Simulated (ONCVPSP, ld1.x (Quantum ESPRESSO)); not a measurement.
# Pseudopotentials across the periodic table

Generated with ld1.x 7.5 (TM, RRKJ, ultrasoft, PAW), atompaw 4.2 or ONCVPSP 4.0.1. The cutoff is in Ry: for ld1.x and atompaw files where the sum of valence levels is converged to 10 mRy in a Bessel basis, for ONCV files where the hardest occupied wave has 1 mHa per electron of residual kinetic energy. The error is the largest all-electron minus pseudo excitation energy over each file’s own test configurations (ionisations up to +4, promotions, holes and added fractions of an electron), all of which were solved. The labels leave out finer settings (local radius, basis sizes, second energies), which also bear on the numbers. Spin-polarised tests are not counted. The rows are a selection from randomly drawn settings: files with unsolved tests, undetermined cutoffs or missed reference levels are left out.

A true bound ghost makes a file unfit for plane-wave use even where its test errors are small: the radial tests pick states by their node count and pass the ghost by.

```csv
element,potential,cutoff (Ry),largest error (meV),bound ghosts
Li,"ONCV, PBE, scalar-relativistic, rc 0.95/0.75 (sp), local smoothed, core correction no, reference 1s2 2s1, qcut 13.9/11.3, projectors 2/2",120,+400,none
Al,"ONCV, PW91, scalar-relativistic, rc 1.80/2.10 (sp), local smoothed, core correction no, reference 3s1 3p2, qcut 4.6/4.3, projectors 2/2",12,+9.2,none
P,"TM, LDA (PZ), non-relativistic, rc 1.50/2.00/1.70 (spd), local p, core correction no, reference 3s2 3p3",21,+493,none
Ga,"ONCV, PBE, scalar-relativistic, rc 1.50/1.30 (sp), local smoothed, core correction yes, reference 4s1.5, qcut 3.6/5.9, projectors 2/2",23,+226,"p, s"
Po,"TM, LDA (PZ), scalar-relativistic, rc 1.50/1.60/0.88 (spd), local d, core correction yes, reference 5d10 6s2 6p2",300,-70,"s, p"
Cf,"TM, LDA (PZ), scalar-relativistic, rc 3.15/4.10/3.85 (spd), local s, core correction no, reference 6d2 7s1 7p0",10,+132,none
```

Fill in the row for Ti: ONCV, PBE, scalar-relativistic, rc 1.00/1.60/2.20 (spd), local smoothed, core correction yes, reference 3s2 3p6 3d1, qcut 5.9/10.4/5.6, projectors 1/2/2.

cutoff 278 Ry, largest error +438 meV, bound ghosts: none.

Fill in the row for Br: ultrasoft, BP86, scalar-relativistic, rc 1.55/1.55/1.60 (spd), local smoothed, core correction yes, reference 4s1.75 4p5.25.

cutoff 12 Ry, largest error -217 meV, bound ghosts: none.

Time and hardware: 8 timed runs behind this took 1.6 to 10 s of wall time each (median 5.2 s), on one thread (processor not recorded).
